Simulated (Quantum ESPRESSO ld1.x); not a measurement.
All-electron atom: Fm11+ in [Hg] 5f6 6p2 7p1 (not the ground configuration). All-electron calculation, scalar-relativistic Kohn-Sham, LDA (Slater exchange, VWN5 correlation), spin-polarised, spherical densities, point nucleus; open shells are filled with parallel spins first. Program: ld1.x of Quantum ESPRESSO 7.5.

Normalised radial functions P(r) = r R(r), r in bohr:

| r | 5d down | 6p up |
|---|---|---|
| 0.0009218 | 0.0000 | 0.0036 |
| 0.001239 | 0.0001 | 0.0057 |
| 0.00168 | 0.0002 | 0.0091 |
| 0.002276 | 0.0004 | 0.0146 |
| 0.003085 | 0.0008 | 0.0232 |
| 0.004148 | 0.0018 | 0.0360 |
| 0.005621 | 0.0040 | 0.0557 |
| 0.007619 | 0.0087 | 0.0841 |
| 0.01033 | 0.0185 | 0.1224 |
| 0.01399 | 0.0385 | 0.1686 |
| 0.01881 | 0.0759 | 0.2122 |
| 0.0255 | 0.1446 | 0.2347 |
| 0.03456 | 0.2553 | 0.2008 |
| 0.04683 | 0.4042 | 0.0778 |
| 0.06297 | 0.5410 | -0.1184 |
| 0.08533 | 0.5597 | -0.2966 |
| 0.1157 | 0.3079 | -0.2673 |
| 0.1567 | -0.2317 | 0.0555 |
| 0.2124 | -0.7396 | 0.4087 |
| 0.2856 | -0.6797 | 0.3145 |
| 0.3871 | 0.1317 | -0.2769 |
| 0.5246 | 1.0966 | -0.6377 |
| 0.7109 | 1.3774 | -0.1244 |
| 0.9558 | 0.9361 | 0.7606 |
| 1.295 | 0.3628 | 1.0862 |
| 1.756 | 0.0743 | 0.6666 |
| 2.379 | 0.0067 | 0.1929 |
| 3.225 | 0.0002 | 0.0227 |
| 4.335 | 0.0000 | 0.0009 |
| 5.876 | 0.0000 | 0.0000 |

5d down: eigenvalue -330.06 eV, 2 radial nodes at r = 0.139, 0.372 bohr, <r> = 0.721 bohr, 90 % of the charge inside 1.04 bohr. 6p up: eigenvalue -190.98 eV, 4 radial nodes at r = 0.0531, 0.150, 0.341, 0.741 bohr, <r> = 1.29 bohr, 90 % of the charge inside 1.80 bohr.

The run behind this took 1 s (wall time) on one thread (processor not recorded).
